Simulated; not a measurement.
A set of 12 reactions (ligand exchange), with CCSD(T)/CBS values in kJ/mol:

```tsv
reaction	ΔE
`BC(C)CO` + `CCN` → `BNCC` + `CCCO`	-156.2
`[BH2][GeH]([CH3])[F]` + `[NH2][AlH2]` → `B[NH][AlH2]` + `[CH3][GeH2][F]`	-139.2
`[SiH3][SiH](Br)Br` + `[OH][Ge][OH]` → `[OH][Ge][O][SiH3]` + `Br[SiH2]Br`	-101.2
`C[CH]([AlH2])[GeH3]` + `NC(=O)S` → `O=C(S)[NH][GeH3]` + `C[CH2][AlH2]`	-29.1
`CBB(C)[SiH3]` + `C=N` → `C=NBC` + `CB[SiH3]`	-110.0
`O[SiH](F)[SiH3]` + `[OH][GeH2][OH]` → `[OH][GeH2][O][SiH3]` + `O[SiH2]F`	-116.0
`C=C[Si](N)(F)O[SiH3]` + `CC=N` → `C/C=N\[SiH3]` + `C=C[Si](N)(O)F`	74.5
`[SiH3][SiH](Br)Br` + `N[SiH](O)S` → `N[SiH](O)S[SiH3]` + `Br[SiH2]Br`	-58.3
`[SiH3][GeH2][SiH3]` + `O=CO` → `O=CO[SiH3]` + `[SiH3][GeH3]`	-56.0
`FB[CH2][GeH3]` + `O[SiH2]S` → `O[SiH2]SBF` + `[CH3][GeH3]`	-51.7
`[SiH3][O][Al]([O][SiH3])[O][SiH3]` + `C=C[SiH](C)O` → `C=C[SiH](C)O[SiH3]` + `[OH][Al]([O][SiH3])[O][SiH3]`	-0.6
`BS/C=C/BC` + `N[SiH](O)F` → `CBO[SiH](N)F` + `BSC=C`	-106.9
```

Isolated molecules relaxed with PBE0-D4/def2-TZVP; ΔE leaves out vibrations. CCSD(T)/CBS is the MP2 limit (def2-TZVPP, def2-QZVPP) plus CCSD(T) − MP2 in def2-TZVPP, frozen cores. This one scheme is used for every species. Double bonds are as drawn, so ΔE can hold a change between cis and trans. Functionals use def2-TZVPP. For Br, Ge outer-core shells are correlated without core-valence functions, which leaves a few kJ/mol of doubt a bond. Scalar relativity is left out up to krypton. Each species was taken in one conformer, which may not be the lowest. Close contacts that the SMILES don't draw, and that count in the energies: O···B 1.76 Å in `BC(C)CO`.

Problem. Give the mean, mean absolute and largest difference (level minus CCSD(T)/CBS, kJ/mol) for: PBE-D4, PBE0-D4, ωB97M-V, B2PLYP, PBE, r2SCAN, HF/def2-TZVPP, MP2/def2-TZVPP, SCS-MP2/def2-TZVPP, CCSD/def2-TZVPP, CCSD(T)/def2-TZVPP, SCS-MP2/def2-QZVPP, MP2/CBS(def2), CCSD/CBS(def2). (Best estimate.)

Solution. The program gave:
```json
{"level": "PBE-D4", "mean": "7.1", "mean absolute": "10.9", "largest": "29.8"}
{"level": "PBE0-D4", "mean": "4.8", "mean absolute": "7.2", "largest": "19.5"}
{"level": "ωB97M-V", "mean": "-1.8", "mean absolute": "2.6", "largest": "-6.7"}
{"level": "B2PLYP", "mean": "-4.1", "mean absolute": "4.6", "largest": "-10.4"}
{"level": "PBE", "mean": "6.3", "mean absolute": "10.6", "largest": "30.2"}
{"level": "r2SCAN", "mean": "0.3", "mean absolute": "4.1", "largest": "8.6"}
{"level": "HF/def2-TZVPP", "mean": "-11.1", "mean absolute": "14.9", "largest": "-28.6"}
{"level": "MP2/def2-TZVPP", "mean": "-3.8", "mean absolute": "4.9", "largest": "-10.2"}
{"level": "SCS-MP2/def2-TZVPP", "mean": "-5.3", "mean absolute": "5.9", "largest": "-14.0"}
{"level": "CCSD/def2-TZVPP", "mean": "-1.6", "mean absolute": "3.0", "largest": "-6.4"}
{"level": "CCSD(T)/def2-TZVPP", "mean": "-0.8", "mean absolute": "1.8", "largest": "-4.2"}
{"level": "SCS-MP2/def2-QZVPP", "mean": "-5.2", "mean absolute": "5.7", "largest": "-13.6"}
{"level": "MP2/CBS(def2)", "mean": "-3.0", "mean absolute": "4.1", "largest": "-8.7"}
{"level": "CCSD/CBS(def2)", "mean": "-0.8", "mean absolute": "1.9", "largest": "-3.7"}
```

The largest T1 diagnostic in the set is 0.016, for `O=CO` (customary mark 0.02).

CCSD(T)/CBS is a level of theory with its own doubt, and the functionals carry their triple-zeta basis error, so these figures describe this set and don't rank the functionals.

Wall-clock times of runs on species here (5 to 16 atoms): PBE-D4/def2-TZVPP single point (46 runs), 0.8 to 7 s each on 2 to 8 threads, plus one NVIDIA H100 GPU for 4 of the runs; B97M-V/def2-TZVPP single point (37 runs), 2.3 to 21 s each on 2 to 8 threads, plus one NVIDIA H100 GPU for 2 of the runs; wB97M-V/def2-TZVPP single point (46 runs), 2.9 to 31 s each on 2 to 8 threads, plus one NVIDIA H100 GPU for 4 of the runs; PBE0-D4/def2-TZVP relaxation (46 runs), 3.3 s to 7.6 min each on 2 to 8 threads, plus one NVIDIA H100 GPU for 4 of the runs; CCSD(T)/def2-QZVPP single point (4 runs), 13 s to 8 min each on 2 threads, plus one NVIDIA H100 GPU for one of the runs; PBE0-D4/def2-TZVP vibrational analysis (37 runs), 11 s to 7.6 min each on 2 to 8 threads, plus one NVIDIA H100 GPU for 2 of the runs. They ran on various AMD EPYC, Arm Neoverse and Intel Xeon processors (where recorded). Some hosts and some GPUs were shared, and the program was a development build.
